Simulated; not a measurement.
Reactions of `CC[Si]F`.

Calculated with an electronic-structure code (gas phase, PBE0-D4/def2-TZVP geometries, no zero-point term in ΔE). CBS: MP2 limit from def2 TZ/QZ plus the TZ coupled-cluster correction, frozen cores. This one scheme is used for every species. Functionals use def2-TZVPP. Each species was taken in one conformer, which may not be the lowest.

| reaction | ωB97X-V (kJ/mol) | CCSD/CBS(def2) (kJ/mol) | MP2/CBS(def2) (kJ/mol) |
| --- | --- | --- | --- |
| `CC[Si]F` + `C#CCC` → `C#CC(C)C` + `C[Si]F` | -16 | -17 | -20 |
| `CC[Si]F` + `NCN` → `CCNCN` + `F[SiH]` | 68 | 69 | 75 |
| `CC[Si]F` + `CCCO` → `CCCOCC` + `F[SiH]` | 70 | 75 | 83 |
| `CC[Si]F` + CH₃OH → `CC[Si]OC` + H–F | 36 | 33 | 25 |
| `CC[Si]F` + H₂S → `F[Si]S` + ethane | -116 | -115 | -121 |
| `CC[Si]F` + silanol → `CC[Si]O[SiH3]` + H–F | 27 | 21 | 16 |
| `CC[Si]F` + `CCCCS` → `CC[Si]C` + `FCCCS` | 205 | 214 | 221 |
| `CC[Si]F` + CH₃SH → `CC[Si]SC` + H–F | 66 | 60 | 44 |
| `CC[Si]F` + `CC(N)=O` → `CC[Si]N` + `CC(=O)F` | 71 | 75 | 74 |

(1) Give the CCSD(T)/CBS values in the same order. (An estimate is asked.)

Largest T1 diagnostic: 0.015, for `F[Si]S`.

Answers

(1) The program gave: -18, 70, 76, 29, -117, 19, 212, 52, 72 kJ/mol.

Wall-clock times of runs on species here: PBE0-D4/def2-TZVP vibrational analysis (23 runs), 1.2 s to 4.7 min each. They ran on 2 to 4 threads of various AMD EPYC, Arm Neoverse and Intel Xeon processors (where recorded). Some shared hosts; development build.
